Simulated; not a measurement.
Tc, 43 electrons, occupied as [Kr] 4d3 5s2 5d2 (not the ground configuration).

All-electron calculation, scalar-relativistic Kohn-Sham, r2SCAN, spin-unpolarised, spherical densities, finite nucleus; meta-GGA in the generalised Kohn-Sham scheme; Fermi nuclear charge, rms radius 4.4112 fm. Program: a radial shooting solver on a logarithmic mesh with Libxc functionals.

Energy parts (eV):
part                       energy
total                 -116604.795
kinetic                120408.181
electron-nucleus      -280355.396
Hartree                 46823.678
exchange-correlation    -3481.258

Orbitals (lengths in bohr, moments of r in powers of bohr; <r^-3> diverges for s and p1/2; r(90%) holds 90 % of the orbital's charge):
[
 {"orbital": "1s", "occ.": "2", "eigenvalue (eV)": "-20930.14", "<r^-3>": "-", "<r^4>": "6.534e-06", "r(90%)": "0.0614", "<r>": "0.03429"},
 {"orbital": "2s", "occ.": "2", "eigenvalue (eV)": "-3013.669", "<r^-3>": "-", "<r^4>": "0.001197", "r(90%)": "0.231", "<r>": "0.1495"},
 {"orbital": "2p", "occ.": "6", "eigenvalue (eV)": "-2696.399", "<r^-3>": "2770", "<r^4>": "0.0008596", "r(90%)": "0.212", "<r>": "0.1304"},
 {"orbital": "3s", "occ.": "2", "eigenvalue (eV)": "-544.5445", "<r^-3>": "-", "<r^4>": "0.05972", "r(90%)": "0.611", "<r>": "0.4143"},
 {"orbital": "3p", "occ.": "6", "eigenvalue (eV)": "-439.4062", "<r^-3>": "469.7", "<r^4>": "0.06567", "r(90%)": "0.627", "<r>": "0.4156"},
 {"orbital": "3d", "occ.": "10", "eigenvalue (eV)": "-269.8075", "<r^-3>": "62.59", "<r^4>": "0.07008", "r(90%)": "0.635", "<r>": "0.3989"},
 {"orbital": "4s", "occ.": "2", "eigenvalue (eV)": "-91.2724", "<r^-3>": "-", "<r^4>": "2.314", "r(90%)": "1.52", "<r>": "1.049"},
 {"orbital": "4p", "occ.": "6", "eigenvalue (eV)": "-61.9669", "<r^-3>": "71.89", "<r^4>": "3.556", "r(90%)": "1.69", "<r>": "1.151"},
 {"orbital": "4d", "occ.": "3", "eigenvalue (eV)": "-19.9470", "<r^-3>": "6.029", "<r^4>": "13.28", "r(90%)": "2.35", "<r>": "1.511"},
 {"orbital": "5s", "occ.": "2", "eigenvalue (eV)": "-12.7020", "<r^-3>": "-", "<r^4>": "110.2", "r(90%)": "3.99", "<r>": "2.758"},
 {"orbital": "5p", "occ.": "0", "eigenvalue (eV)": "-6.8907", "<r^-3>": "7.878", "<r^4>": "266.5", "r(90%)": "4.99", "<r>": "3.376"},
 {"orbital": "5d", "occ.": "2", "eigenvalue (eV)": "-1.0831", "<r^-3>": "0.2505", "<r^4>": "4890", "r(90%)": "10.4", "<r>": "6.789"},
 {"orbital": "6s", "occ.": "0", "eigenvalue (eV)": "-1.9462", "<r^-3>": "-", "<r^4>": "5197", "r(90%)": "10.5", "<r>": "7.327"}
]

The highest occupied level is 5d at -1.083 eV. The configuration is held as typed, so some empty levels lie below it. The density falls to 0.001 e/bohr^3 at r = 5.40 bohr.

The calculation behind this needed 0.1 s (wall time) on one thread (processor not recorded).
